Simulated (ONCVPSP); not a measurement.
Scattering properties, ONCV potential for potassium

potassium (K), optimised norm-conserving Vanderbilt (ONCV), made with ONCVPSP 4.0.1 (PBE, fully relativistic). Core [Ne], reference 3s2 3p6 4s1. Waves: 3s+4s: rc 2.35 bohr, ncon 4, nbas 9, qcut 4.4 1/bohr, 2 projectors; 3p: rc 1.35 bohr, ncon 5, nbas 8, qcut 5.9 1/bohr, 2 projectors, debl 3.2 Ha; d scattering state at 0.03 Ha: rc 2.10 bohr, ncon 5, nbas 10, qcut 4.3 1/bohr, 2 projectors, debl 2 Ha. Local part: polynomial inside 1.10 bohr (lpopt 5, dvloc0 6 Ha). Core correction: Teter function, fcfact 1.75, rcfact 1.45.

Open shells are filled in proportion to 2j + 1.

The phase is arctan(r·R′/R) of the radial function R(r), unwrapped; energies in Ha, scanned from -3 to 5 Ha. A pole is an energy at which the radial function vanishes at the test radius. The pseudo phase is shifted by a multiple of π to meet the all-electron one at the reference energy, and phase errors are pseudo minus all-electron; the curves can meet again beyond the range given. Levels narrower than the energy grid can be missing from the lists of poles.

```tsv
channel	radius (bohr)	reference energy (Ha)	poles, all-electron	poles, pseudo	unbroken range about the reference energy with phases within 0.05 rad	phase error 1 Ha above the reference energy (rad)
s	2.38	-0.09	-1.18, 2.63	-1.18, 2.52	below 3.4	-0.003
p3/2	1.37	-0.69	1.90	1.90	the whole range	-0.000
p1/2	1.37	-0.70	1.86	1.86	the whole range	-0.000
d5/2	2.13	0.03	0.74, 4.52	0.74, 4.58	the whole range	-0.000
d3/2	2.13	0.03	0.74, 4.52	0.74, 4.58	the whole range	-0.000
```

Phases in the s channel:

```csv
E (Ha),all-electron,pseudo
-2.98,1.330,1.330
-2.76,1.313,1.313
-2.54,1.291,1.291
-2.32,1.262,1.262
-2.10,1.218,1.218
-1.88,1.141,1.141
-1.66,0.946,0.946
-1.44,-0.307,-0.307
-1.22,-1.516,-1.516
-1.00,-1.722,-1.722
-0.78,-1.828,-1.828
-0.56,-1.923,-1.923
-0.34,-2.037,-2.037
-0.12,-2.208,-2.208
0.10,-2.506,-2.506
0.32,-3.038,-3.039
0.54,-3.670,-3.672
0.76,-4.077,-4.080
0.98,-4.296,-4.299
1.20,-4.423,-4.426
1.42,-4.505,-4.509
1.64,-4.564,-4.568
1.86,-4.608,-4.613
2.08,-4.643,-4.650
2.30,-4.673,-4.682
2.52,-4.700,-4.712
2.74,-4.725,-4.741
2.96,-4.749,-4.772
3.18,-4.774,-4.808
3.40,-4.801,-4.855
3.62,-4.831,-4.924
3.84,-4.868,-5.055
4.06,-4.917,-5.412
4.28,-4.987,-6.647
4.50,-5.102,-7.397
4.72,-5.327,-7.605
4.94,-5.860,-7.697
```

The ONCVPSP run behind this needed 6 s of wall time on one thread (processor not recorded).
